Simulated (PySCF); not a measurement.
Molecule: `COB(OC)[SiH2][SeH]`, C₂H₉BO₂SeSi.

Geometry (Å), atoms numbered from 1 in this order:
```xyz
16

C     2.6079    0.7640    0.0295
O     1.8639   -0.4248    0.0468
B     0.5289   -0.5205    0.2294
O     0.0957   -1.7982    0.2141
C    -1.2496   -2.1865    0.3150
Si   -0.6673    1.0303    0.5682
Se   -2.3734    1.0885   -1.0024
H     2.7836    1.1212    1.0487
H     2.1042    1.5521   -0.5373
H     3.5672    0.5426   -0.4398
H    -1.7511   -2.0794   -0.6529
H    -1.7915   -1.5907    1.0572
H    -1.2696   -3.2358    0.6110
H    -1.3948    1.0224    1.8491
H    -0.1231    2.3943    0.4977
H    -2.9385    2.3293   -0.5784
```

Frames of a GFN2-xTB Langevin trajectory at 600 K; GIAO PBE0/pcSseg-1 shieldings in PySCF, gas phase, non-relativistic; equivalent atoms averaged within each frame.

References, each an isolated molecule treated in the same way: ¹³C (σref 186.93) and ²⁹Si (σref 349.16) and ¹H (σref 31.72) against TMS; H2O for ¹⁷O (σref 336.08); ¹¹B (σref 100.07) vs BF3·OEt2; Me2Se for ⁷⁷Se (σref 1758.31). The references are static minima.

How do the shifts (ppm) fluctuate along the trajectory?

Results:


| time (fs) | C1/C5 | O2/O4 | B3 | Si6 | Se7 | H8/H9/H10/H11/H12/H13 | H14/H15 | H16 |
| --- | --- | --- | --- | --- | --- | --- | --- | --- |
| optimised geometry | 56.9 | 152.5 | 29.5 | -92.1 | -575 | 4.03 | 4.81 | -0.28 |
| 250 | 64.8 | 149.8 | 24.3 | -76.1 | -492 | 5.01 | 4.63 | 0.21 |
| 425 | 51.1 | 149.1 | 25.3 | -135.2 | -585 | 3.61 | 5.10 | -0.76 |
| 625 | 52.5 | 144.8 | 32.5 | -87.2 | -439 | 4.45 | 5.69 | 0.32 |
| 800 | 57.3 | 143.1 | 23.2 | -81.7 | -591 | 4.23 | 3.99 | -2.30 |
| 1000 | 53.3 | 147.5 | 27.5 | -96.6 | -650 | 3.54 | 5.33 | -1.11 |
| mean of frames | 55.8 | 146.9 | 26.6 | -95.3 | -552 | 4.17 | 4.95 | -0.73 |
| standard deviation | 5.5 | 2.9 | 3.7 | 23.5 | 85 | 0.61 | 0.66 | 1.07 |

5 frames give an uncertainty of the mean of about the standard deviation over 2.2 at best, since frames this close in time may not be independent; classical motion lacks zero-point vibration, and the reference would need the same averaging.

Timing: 6 timed runs behind this (PBE0/pcSseg-1 NMR shielding; inputs of 16 atoms) took 30 to 77 s of wall time each (median 73 s), on one thread of Arm Neoverse V2 or Intel Xeon at 2.5 GHz. The hosts were shared with other jobs.
